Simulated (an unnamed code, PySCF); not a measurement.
C$_{2}$H$_{7}$NO$_{2}$Si (SMILES C=C[Si](N)(O)O), singlet, at a GFN2-xTB geometry. Base run: CASSCF(6,6)/STO-3G (PySCF).

PySCF was given this input:
```python
from pyscf import gto, scf, mcscf
import numpy

mol = gto.Mole()
mol.atom = '''
    C     1.945603    0.641147    1.388627
    C     1.453372   -0.197080    0.491761
    Si   -0.291034   -0.127951   -0.221883
    N    -1.287877    0.673294    0.937300
    O    -0.814554   -1.627587   -0.595575
    O    -0.355009    0.694409   -1.637890
    H     1.351170    1.445759    1.789592
    H     2.954678    0.565007    1.766233
    H     2.098425   -0.989426    0.129829
    H    -2.245653    0.851189    0.677159
    H    -1.260182    0.330888    1.883009
    H    -0.690775   -1.949458   -1.484212
    H    -0.155395    1.625321   -1.630959
'''
mol.basis = 'sto-3g'
mol.charge = 0
mol.spin = 0
mol.verbose = 4
mol.build()

mf = scf.RHF(mol)
mf.kernel()
mc = mcscf.CASSCF(mf, 6, 6)
mc.fix_spin_(ss=0.0)
mc.kernel()
occ = numpy.linalg.eigvalsh(mc.fcisolver.make_rdm1(mc.ci, mc.ncas, mc.nelecas))[::-1]
ss = mc.fcisolver.spin_square(mc.ci, mc.ncas, mc.nelecas)[0]
print('natural occupations', occ.round(4), ' <S^2>', round(ss, 4))
```

Programs used: unnamed code, PySCF; a row that names a program was run with it.

Variants of this job, named by their change:

```json
[
 {"change": "base", "ΔE vs base (kcal/mol)": "0.000", "natural occupations": "1.99 1.98 1.88 0.12 0.02 0.01", "<S^2> of the state": "0.00"},
 {"change": "correction = SC-NEVPT2", "ΔE vs base (kcal/mol)": "-127.8", "natural occupations": "1.99 1.98 1.88 0.12 0.02 0.01", "<S^2> of the state": "0.00"},
 {"change": "conv_tol = 1e-5", "ΔE vs base (kcal/mol)": "0.000", "natural occupations": "1.99 1.98 1.88 0.12 0.02 0.01", "<S^2> of the state": "0.00"},
 {"change": "orbitals = fixed (CASCI)", "ΔE vs base (kcal/mol)": "21.97", "natural occupations": "2.00 2.00 1.91 0.09 0.00 0.00", "<S^2> of the state": "0.00"},
 {"change": "active space = 8 electrons, 7 orbitals", "ΔE vs base (kcal/mol)": "(withheld)", "natural occupations": "(withheld)", "<S^2> of the state": "0.00"},
 {"change": "active space = 8 electrons, 8 orbitals", "ΔE vs base (kcal/mol)": "-16.25", "natural occupations": "1.98 1.98 1.98 1.88 0.12 0.02 0.02 0.01", "<S^2> of the state": "0.00"},
 {"change": "active space = 6 electrons, 5 orbitals", "ΔE vs base (kcal/mol)": "7.38", "natural occupations": "2.00 1.98 1.89 0.12 0.02", "<S^2> of the state": "0.00"},
 {"change": "code = unnamed; correction = SC-NEVPT2, all electrons", "ΔE vs base (kcal/mol)": "-129.1", "natural occupations": "-", "<S^2> of the state": "-"},
 {"change": "start = MP2 natural orbitals", "ΔE vs base (kcal/mol)": "(withheld)", "natural occupations": "(withheld)", "<S^2> of the state": "0.00"},
 {"change": "active space = 2 electrons, 4 orbitals", "ΔE vs base (kcal/mol)": "(withheld)", "natural occupations": "(withheld)", "<S^2> of the state": "0.00"},
 {"change": "solver = newton", "ΔE vs base (kcal/mol)": "0.000", "natural occupations": "1.99 1.98 1.88 0.12 0.02 0.01", "<S^2> of the state": "0.00"}
]
```

Q: Fill in the missing entries.

A: 
- active space = 8 electrons, 7 orbitals, ΔE vs base (kcal/mol): -1.69
- active space = 8 electrons, 7 orbitals, natural occupations: 2.00 1.98 1.98 1.88 0.12 0.02 0.01
- start = MP2 natural orbitals, ΔE vs base (kcal/mol): -9.35
- start = MP2 natural orbitals, natural occupations: 1.98 1.98 1.89 0.11 0.02 0.02
- active space = 2 electrons, 4 orbitals, ΔE vs base (kcal/mol): 17.76
- active space = 2 electrons, 4 orbitals, natural occupations: 1.88 0.11 0.00 0.00

Active orbitals are taken around the Fermi level unless the row says otherwise; CASSCF can end in different local minima, and two programs can end on different orbitals. State-averaged rows give the lowest state.
